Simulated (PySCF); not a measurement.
Ligand exchange on a metal centre used in film growth or etching (Zn F-N(CH3)2). Isolated molecules, 0 K electronic values unless said otherwise. One relaxed conformer stands for each flexible species; it need not be the lowest.

The HOMO from two functionals at the same geometries (TPSS-D3(BJ)/def2-SVP), both in PySCF: PBE-D3(BJ)/def2-TZVP and TPSSh-D3(BJ)/def2-TZVP. 

```csv
species,TPSSh-D3(BJ)/def2-TZVP (eV)
0 of 2 F replaced by N(CH3)2,-9.43
1 of 2 F replaced by N(CH3)2 ([Zn(F)(N(CH3)2)]),-5.51
2 of 2 F replaced by N(CH3)2 ([Zn(N(CH3)2)2]),-5.03
```

**Question.** What does PBE-D3(BJ)/def2-TZVP give for each?

**Answer.** 
- 0 of 2 F replaced by N(CH3)2: -8.58
- 1 of 2 F replaced by N(CH3)2 ([Zn(F)(N(CH3)2)]): -4.97
- 2 of 2 F replaced by N(CH3)2 ([Zn(N(CH3)2)2]): -4.50
Over these rows, drawn at random from the members with no instability flagged (it was tested for open shells, ions and some series alone), PBE minus TPSSh-D3(BJ): mean +0.64 eV, from +0.53 eV to +0.85 eV.
